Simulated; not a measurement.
Computed with PBE-D3(BJ)/def2-SVP run with an electronic-structure code. Isolated molecules, 0 K electronic values unless said otherwise.

Reference species: Si14H20 rod of 2 cages (neutral, multiplicity 1).

```
Property                                   Value
--------------------------------------  --------
vertical ionisation energy (Delta-SCF)   7.99 eV
HOMO                                    -6.34 eV
HOMO–LUMO gap                            4.43 eV
dipole moment                             0.00 D
```

After one change: the vertical ionisation energy (Delta-SCF) rises by 0.61 eV; the HOMO decreases by 0.44 eV; the HOMO–LUMO gap rises by 0.53 eV; the dipole moment hardly moves.

Question: Name the change that produced these shifts. The new species is one of these.
(A) Si30H36 rod of 6 cages
(B) Si22H28 rod of 4 cages
(C) Si18H24 rod of 3 cages
(D) Si10H16 rod of 1 cage

Answer: D, Si10H16 rod of 1 cage
